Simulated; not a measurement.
Reactions of `F[SiH2]N[SiH2]Cl`.

Computed with an electronic-structure code on PBE0-D4/def2-TZVP structures; ΔE is electronic, products minus reactants. CCSD(T)/CBS is the MP2 limit (def2-TZVPP, def2-QZVPP) plus CCSD(T) − MP2 in def2-TZVPP, frozen cores. For Ge outer-core shells are correlated without core-valence functions, which leaves a few kJ/mol of doubt a bond. Scalar relativity is left out up to krypton. Each species was taken in one conformer, which may not be the lowest.

Q: Order these by ΔE at CCSD(T)/CBS, lowest first. (An estimate is asked.)
A. `F[SiH2]N[SiH2]Cl` + `O[Si@H](Cl)C[Si@@H](O)F` → `F[SiH](F)N[SiH2]Cl` + `O[SiH2]C[SiH](O)Cl`
B. `F[SiH2]N[SiH2]Cl` + `O=[CH][GeH3]` → `O=C[SiH2]Cl` + `F[SiH2][NH][GeH3]`
C. `F[SiH2]N[SiH2]Cl` + `N[CH](O)[GeH3]` → `NC(O)[SiH2]F` + `Cl[SiH2][NH][GeH3]`
D. `F[SiH2]N[SiH2]Cl` + `BCB` → `B[SiH2]N[SiH2]F` + `BCCl`
E. `F[SiH2]N[SiH2]Cl` + `CC1=CC(C)=[O+][B-](O)(F)O1` → `F[SiH2]N[SiH2]F` + `CC1=CC(C)=[O+][B-](O)(Cl)O1`

A: A (-2.2 kJ/mol), E (+9.7 kJ/mol), C (+40.0 kJ/mol), B (+52.1 kJ/mol), D (+228.2 kJ/mol).

Largest T1 diagnostic: 0.016, for `CC1=CC(C)=[O+][B-](O)(F)O1`.

Wall times of runs on species here: PBE0-D4/def2-TZVP vibrational analysis (9 runs), 53 s to 2.9 min each. They ran on 2 to 4 threads of various Arm Neoverse and Intel Xeon processors (where recorded). Some shared hosts; development build.
